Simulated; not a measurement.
The neodymium ion Nd+, configuration [Kr] 4d10 4f4 5s1.5 5p6 6s1.5 (fractional occupations, a model configuration).

Method: scalar-relativistic Kohn-Sham, r2SCAN, spin-unpolarised, spherical densities, finite nucleus; meta-GGA in the generalised Kohn-Sham scheme; Fermi nuclear charge, rms radius 4.9123 fm; computed with a radial shooting solver on a logarithmic mesh with Libxc functionals.

Energy parts (Ry):
total: -19247.1272
kinetic: 20484.0333
electron-nucleus: -46705.8710
Hartree: 7419.3188
exchange-correlation: -444.6083

Orbitals (lengths in bohr, moments of r in powers of bohr; r(90%) holds 90 % of the orbital's charge):
orbital  occ.  eigenvalue (Ry)   <1/r>  r(90%)
1s          2        -3195.493   66.04  0.0427
2s          2        -518.8853   15.27   0.156
2p          6        -463.6849   14.39   0.145
3s          2        -113.6383   5.579   0.390
3p          6        -96.13203   5.265   0.395
3d         10        -71.86052   4.987   0.377
4s          2        -23.37078   2.320   0.872
4p          6        -17.60749   2.139   0.935
4d         10         -9.38523   1.870    1.06
5s        1.5         -3.68514  0.8972    2.11
5p          6         -2.28157  0.7654    2.48
4f          4         -0.73353   1.269    1.87
6s        1.5         -0.65608  0.3163    5.67

The highest occupied level is 6s at -8.926 eV. Summed over all electrons, <r^2> = 66.47 bohr^2, which gives a Langevin (diamagnetic) susceptibility term of -52.6 x 10^-6 cm^3/mol. The density falls to 0.001 e/bohr^3 at r = 4.91 bohr. The electron density at the nucleus is 4.721e+05 e/bohr^3 (large components only).

Run time: the calculation behind this took 0.13 s of wall time on one thread (processor not recorded).
